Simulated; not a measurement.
Values are calculated unless marked as measured or tabulated.
Ir+, configuration [Kr] 4d10 4f14 5s2 5p4 5d9 6s1 (not the ground configuration).

Level of theory: scalar-relativistic Kohn-Sham, PW91, spin-polarised, spherical densities, point nucleus; open shells are filled with parallel spins first (spin-orbit coupling, left out, can overturn this in heavy ions) (a radial shooting solver on a logarithmic mesh with Libxc functionals).

Energy parts (eV):
| part | energy |
|---|---|
| total | -485054.85 |
| kinetic | 539409.91 |
| electron-nucleus | -1202766.36 |
| Hartree | 187753.06 |
| exchange-correlation | -9451.46 |

Orbitals (lengths in bohr, moments of r in powers of bohr; r(90%) holds 90 % of the orbital's charge):
orbital  occ.  eigenvalue (eV)  r(90%)      <r>
1s up       1        -76160.65  0.0318  0.01743
1s down     1        -76160.38  0.0318  0.01743
2s up       1        -13334.54   0.114  0.07359
2s down     1        -13334.32   0.114  0.07359
2p up       3        -11585.25   0.108  0.06623
2p down     3        -11584.97   0.108  0.06623
3s up       1        -3129.420   0.279   0.1904
3s down     1        -3129.229   0.279   0.1904
3p up       3        -2618.017   0.286   0.1913
3p down     3        -2617.800   0.286   0.1913
3d up       5        -2055.389   0.269   0.1733
3d down     5        -2055.148   0.269   0.1733
4s up       1        -678.6127   0.607   0.4233
4s down     1        -678.2185   0.607   0.4233
4p up       3        -510.9127   0.654   0.4505
4p down     3        -510.5044   0.653   0.4504
4d up       5        -305.0547   0.715   0.4784
4d down     5        -304.5644   0.714   0.4779
4f up       7         -76.2031   0.866   0.5340
4f down     7         -75.4678   0.860   0.5315
5s up       1        -111.4090    1.39   0.9716
5s down     1        -108.9193    1.39   0.9705
5p up       3         -67.5142    1.62    1.120
5p down     1         -64.9335    1.63    1.122
5d up       5         -18.1705    2.45    1.588
5d down     4         -15.9831    2.51    1.621
6s up       1         -14.6119    3.83    2.620
6s down     0         -13.3461    3.95    2.682

The highest occupied level is 6s up at -14.612 eV. The density falls to 0.001 e/bohr^3 at r = 4.03 bohr.

Run time: the calculation behind this needed 0.35 s of wall time on one thread (processor not recorded).
